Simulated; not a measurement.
A set of 12 reactions (ligand exchange), with CCSD(T)/CBS values in kJ/mol:

```
                                                               reaction     ΔE
                             `N[SiH](F)CF` + HBr → `N[SiH](Br)CF` + H–F   43.7
                                     `COB(C)N` + NH₃ → `CB(N)N` + CH₃OH   31.4
     `[NH2][GeH2][OH]` + `N[SiH](O)O` → `[OH][GeH2][NH][SiH](O)O` + NH₃  -32.0
                          `BN(CC)[SiH2]Cl` + H–F → `F[SiH2]Cl` + `BNCC`  -87.3
                `C[O][Al]([F])[O]C` + HCl → `C[O][Al]([F])[Cl]` + CH₃OH  -35.3
                                        `BrBBr` + CH₃OH → `COBBr` + HBr  -65.5
                `BN[SiH2]F` + `O[SiH](F)F` → `F[SiH2]O[SiH](F)F` + `BN`  -68.4
                               `CC[AsH]N` + H₂Te → `N[AsH][TeH]` + `CC`  -87.0
`[CH3][Al]([CH3])[N]=C=O` + `OBCl` → `[CH3][Al]([CH3])[O]BCl` + `N=C=O`   -7.8
         `C=[C]([AlH2])[SiH2]S` + `OCO` → `OCO[SiH2]S` + `C=[CH][AlH2]`  -68.1
  `C=C[SiH2]N[SiH3]` + `BN[SiH2]C` → `BN([SiH3])[SiH2]C` + `C=C[SiH2]N`   14.5
            `S=[CH][GeH3]` + `CO[SiH2]N` → `CO[SiH2][NH][GeH3]` + `C=S`  -19.0
```

Calculated with an electronic-structure code (gas phase, PBE0-D4/def2-TZVP geometries, no zero-point term in ΔE). CCSD(T)/CBS is the MP2 limit (def2-TZVPP, def2-QZVPP) plus CCSD(T) − MP2 in def2-TZVPP, frozen cores. This one scheme is used for every species. DFT in def2-TZVPP. B3LYP here is the variant with VWN-RPA as its local correlation; programs differ in this. def2 core potentials past Kr. For As, Br, Ge, Te outer-core shells are correlated without core-valence functions, which leaves a few kJ/mol of doubt a bond. Scalar relativity is left out up to krypton. One conformer a species, not always the lowest. Close contacts that the SMILES don't draw, and that count in the energies: Cl···Al 2.55 Å in `[CH3][Al]([CH3])[O]BCl`; S···Al 2.57 Å in `C=[C]([AlH2])[SiH2]S`.

**Question.** Give the mean, mean absolute and largest difference (level minus CCSD(T)/CBS, kJ/mol) for: PBE-D4, r2SCAN-D4, PBE0-D4, ωB97X-V, PBE, r2SCAN, PBE0, B3LYP, CCSD(T)/def2-TZVPP, HF/def2-QZVPP, MP2/def2-QZVPP, SCS-MP2/def2-QZVPP, HF/CBS(def2), MP2/CBS(def2). (Estimate.)

**Answer.** Computed: 
```tsv
level	mean	mean absolute	largest
PBE-D4	0.8	5.4	22.4
r2SCAN-D4	-0.9	3.9	-11.1
PBE0-D4	0.4	3.9	16.7
ωB97X-V	-0.1	2.8	-7.8
PBE	1.0	7.0	18.4
r2SCAN	-0.9	4.4	-14.6
PBE0	0.6	5.8	13.1
B3LYP	-0.8	9.3	-25.2
CCSD(T)/def2-TZVPP	1.1	2.9	10.3
HF/def2-QZVPP	-3.1	15.1	-36.0
MP2/def2-QZVPP	0.1	1.3	-3.9
SCS-MP2/def2-QZVPP	-0.2	2.6	-6.0
HF/CBS(def2)	-3.1	15.1	-36.2
MP2/CBS(def2)	-0.2	2.5	-7.1
```

The largest T1 diagnostic in the set is 0.018, for `N=C=O` (customary mark 0.02).

CCSD(T)/CBS is a level of theory with its own doubt, and the functionals carry their triple-zeta basis error, so these figures describe this set and don't rank the functionals.

Wall-clock times of runs on species here (2 to 15 atoms): PBE-D4/def2-TZVPP single point (43 runs), 0.2 to 15 s each on 2 to 4 threads, plus one NVIDIA H100 GPU for 5 of the runs; wB97X-V/def2-TZVPP single point (43 runs), 0.4 to 23 s each on 2 to 4 threads, plus one NVIDIA H100 GPU for 5 of the runs; CCSD(T)/def2-QZVPP single point (16 runs), 0.75 s to 4.8 min each on 2 threads, plus one NVIDIA H100 GPU for 5 of the runs; PBE0-D4/def2-TZVP vibrational analysis (33 runs), 1.2 s to 5.3 min each on 2 to 4 threads, plus one NVIDIA H100 GPU for one of the runs. They ran on various AMD EPYC, Arm Neoverse and Intel Xeon processors (where recorded). Some hosts and some GPUs were shared, so the times are rough. The program was a development build.
